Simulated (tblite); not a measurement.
Species: C5H6FNO.
SMILES with atom numbers: `[CH3:1][C:2](=[O:3])/[N:4]=[CH:5]/[CH:6]=[CH:7]\[F:8]` (hydrogens: H9, H10, H11 on C1; H12 on C5; H13 on C6; H14 on C7)

Computed with GFN2-xTB (tblite), gas phase: L-BFGS steps from a force-field or distance-geometry start until the largest atomic force falls under 0.01 eV/Å.

Step 13: E = -692.0401 eV
```
atom  x, y, z in Å  |  force x, y, z in eV/Å
C1     -2.7351   -0.2272    0.8132    0.013  -0.011   0.088
C2     -1.6324    0.1903   -0.1189   -0.042   0.075   0.034
O3     -1.7890    0.3591   -1.3033    0.049   0.083  -0.150
N4     -0.4357    0.4672    0.5206   -0.034  -0.036  -0.114
C5      0.6771    0.0354    0.0948   -0.040  -0.010  -0.034
C6      1.9350    0.4536    0.6613   -0.041   0.028  -0.042
C7      3.0933   -0.0358    0.2215    0.026  -0.007   0.022
F8      3.1544   -0.9499   -0.7472    0.022   0.000   0.036
H9     -2.7176   -1.3118    0.8939   -0.056  -0.059  -0.002
H10    -2.5779    0.1934    1.7980   -0.002   0.061   0.112
H11    -3.6948    0.0854    0.4082    0.042  -0.057   0.011
H12     0.7314   -0.6933   -0.7188    0.016  -0.056  -0.005
H13     1.9135    1.2061    1.4331    0.047  -0.065   0.020
H14     4.0772    0.2272    0.5815    0.000   0.054   0.025
```

Step 14: E = -692.0430 eV
```
atom  x, y, z in Å  |  force x, y, z in eV/Å
C1     -2.7316   -0.2278    0.8145    0.019   0.007   0.067
C2     -1.6340    0.1938   -0.1231    0.000   0.005   0.107
O3     -1.7913    0.3727   -1.3049   -0.001   0.100  -0.218
N4     -0.4343    0.4581    0.5139   -0.053   0.002  -0.086
C5      0.6788    0.0270    0.0901   -0.051  -0.010  -0.028
C6      1.9320    0.4502    0.6622   -0.039   0.029  -0.043
C7      3.0933   -0.0338    0.2260   -0.010  -0.005   0.006
F8      3.1492   -0.9480   -0.7418    0.083  -0.036   0.003
H9     -2.7152   -1.3127    0.8968   -0.034  -0.033   0.008
H10    -2.5698    0.2002    1.7952    0.005   0.032   0.128
H11    -3.6932    0.0838    0.4168    0.001  -0.045  -0.021
H12     0.7360   -0.7013   -0.7230    0.020  -0.061  -0.009
H13     1.9035    1.2024    1.4318    0.043  -0.026   0.060
H14     4.0759    0.2350    0.5833    0.016   0.040   0.025
```

Q: Estimate the geometry and energy of step 15. (The exact step hangs on the optimiser's Hessian estimate; all steps are aligned on step 14, rigid shifts and turns removed.)

A: E = -692.0457 eV, largest force 0.183 eV/Å
```
atom  x, y, z in Å  |  force x, y, z in eV/Å
C1     -2.7277   -0.2279    0.8173    0.017   0.023   0.026
C2     -1.6364    0.1976   -0.1281    0.024  -0.050   0.083
O3     -1.7935    0.3885   -1.3087   -0.055   0.091  -0.149
N4     -0.4345    0.4479    0.5057   -0.053   0.047  -0.051
C5      0.6792    0.0180    0.0853   -0.026  -0.013  -0.031
C6      1.9282    0.4473    0.6623   -0.044   0.035  -0.023
C7      3.0926   -0.0316    0.2308   -0.010  -0.010  -0.020
F8      3.1464   -0.9466   -0.7361    0.129  -0.055  -0.014
H9     -2.7128   -1.3137    0.9002   -0.007   0.010   0.021
H10    -2.5606    0.2075    1.7952    0.003  -0.011   0.094
H11    -3.6912    0.0813    0.4247   -0.036  -0.029  -0.030
H12     0.7415   -0.7103   -0.7273    0.017  -0.061  -0.005
H13     1.8932    1.1985    1.4316    0.037  -0.004   0.075
H14     4.0750    0.2431    0.5850    0.004   0.026   0.024
```

The energy changes by -0.0027 eV. The first-order estimate −F·Δx gives -0.0038 eV and the mean of the old and new forces, exact on a quadratic surface, -0.0027 eV. The step makes an angle of 73° with the force vector and moves no atom by more than 0.016 Å.

The cost below is that of the whole relaxation. Hardware: Arm Neoverse V1, one thread, no GPU, shared host with 32 logical CPUs at a one-minute load of 26. Cost: 0.43 s wall.
